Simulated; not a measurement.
Reactions of C₂H₃F₂NSi, SMILES `C[Si](F)(F)C#N`.

Computed with an electronic-structure code on PBE0-D4/def2-TZVP structures; ΔE is electronic, products minus reactants. CCSD(T)/CBS is the MP2 limit (def2-TZVPP, def2-QZVPP) plus CCSD(T) − MP2 in def2-TZVPP, frozen cores. This one scheme is used for every species. Each species was taken in one conformer, which may not be the lowest. Close contacts that the SMILES don't draw, and that count in the energies: S···B 2.15 Å in `CBCS`.

| reaction | CCSD/CBS(def2) (kcal/mol) |
| --- | --- |
| `C[Si](F)(F)C#N` + `CC=O` → `CC(=O)C#N` + `C[SiH](F)F` | 14.7 |
| `C[Si](F)(F)C#N` + `N=C=O` → `C[Si](F)(F)N=C=O` + `C#N` | -18.0 |
| `C[Si](F)(F)C#N` + `[F][AlH][F]` → `N#[C][Al]([F])[F]` + `C[SiH](F)F` | -4.4 |
| `C[Si](F)(F)C#N` + `CBCS` → `CBCSC` + `N#C[SiH](F)F` | 18.5 |
| `C[Si](F)(F)C#N` + CH₃OH → `C[Si](F)(F)CO` + `C#N` | 11.3 |
| `C[Si](F)(F)C#N` + `COCS` → `COCSC` + `N#C[SiH](F)F` | 15.7 |

(1) Give the CCSD(T)/CBS values in the same order. (An estimate is asked.)

Largest T1 diagnostic: 0.018, for `N=C=O`.

Results:

(1) Computed: 14.2, -17.4, -4.2, 19.6, 11.1, 15.4 kcal/mol.

Wall times of runs on species here: PBE0-D4/def2-TZVP vibrational analysis (15 runs), 3.6 s to 3.9 min each. They ran on 2 to 4 threads of various AMD EPYC and Arm Neoverse processors (where recorded), plus one NVIDIA H100 GPU for one of the runs. Some shared hosts and GPUs; development build.
